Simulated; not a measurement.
`C[N](C)[Hf]([OH])([Cl])[N](C)C`. The species carries charge 0 and has multiplicity 1. Hf takes the def2 core potential. The geometry is a stationary point of PBE0-D4/def2-TZVP. It is one conformer, not always the lowest.

```xyz
22

C    -2.843    0.502    0.387
N    -1.558   -0.053    0.028
C    -1.667   -1.339   -0.608
Hf    0.045    1.089    0.502
O     0.182    1.354    2.412
Cl   -0.173    3.153   -0.698
N     1.667    0.064   -0.117
C     2.775   -0.489    0.619
C     1.788   -0.116   -1.546
H    -2.732    1.487    0.860
H    -3.385   -0.141    1.096
H    -3.484    0.648   -0.493
H    -2.260   -1.284   -1.534
H    -2.157   -2.075    0.047
H    -0.679   -1.728   -0.863
H    -0.208    1.342    3.281
H     2.864   -1.573    0.459
H     2.647   -0.316    1.690
H     3.728   -0.034    0.315
H     1.816   -1.181   -1.821
H     2.697    0.358   -1.941
H     0.937    0.333   -2.075
```

Problem. What is the dipole moment at B3LYP/def2-TZVPP? (An estimate is asked.)

Solution. The calculation gave: 3.21 D, with components (-0.29, -2.91, 1.31) D in this frame, pointing from negative to positive charge.

Problem. And with PBE, r2SCAN, ωB97M-V? (Estimate.)

Solution. Computed: PBE 3.21 D, r2SCAN 3.28 D, ωB97M-V 3.14 D.

Problem. Give the Mulliken charges with B3LYP, r2SCAN, PBE in def2-TZVPP. (Best estimate.)

Solution. Computed: 
| atom | B3LYP | r2SCAN | PBE |
| --- | --- | --- | --- |
| C1 | -0.15 | -0.02 | -0.15 |
| N2 | -0.29 | -0.31 | -0.21 |
| C3 | -0.16 | -0.03 | -0.16 |
| Hf4 | 0.78 | 0.80 | 0.58 |
| O5 | -0.42 | -0.45 | -0.37 |
| Cl6 | -0.36 | -0.37 | -0.34 |
| N7 | -0.28 | -0.30 | -0.20 |
| C8 | -0.16 | -0.03 | -0.16 |
| C9 | -0.17 | -0.04 | -0.17 |
| H10 | 0.07 | 0.04 | 0.08 |
| H11 | 0.09 | 0.05 | 0.08 |
| H12 | 0.09 | 0.05 | 0.09 |
| H13 | 0.08 | 0.05 | 0.08 |
| H14 | 0.08 | 0.04 | 0.08 |
| H15 | 0.09 | 0.05 | 0.08 |
| H16 | 0.17 | 0.19 | 0.17 |
| H17 | 0.08 | 0.04 | 0.08 |
| H18 | 0.09 | 0.05 | 0.09 |
| H19 | 0.09 | 0.05 | 0.08 |
| H20 | 0.09 | 0.05 | 0.08 |
| H21 | 0.10 | 0.06 | 0.09 |
| H22 | 0.09 | 0.06 | 0.09 |

B3LYP here is the variant with VWN-RPA as its local correlation; programs differ in this.

Wall-clock times of runs on this molecule (22 atoms): PBE0-D4/def2-TZVPP single point, 2.7 s; B97M-V/def2-TZVPP single point, 4.2 s; wB97M-V/def2-TZVPP single point, 6 s; PBE0-D4/def2-TZVP relaxation, 81 s. They ran on one NVIDIA H100 GPU, with 4 threads of AMD EPYC 7R13. The hosts and some GPUs were shared, so the times are rough. The program was a development build.
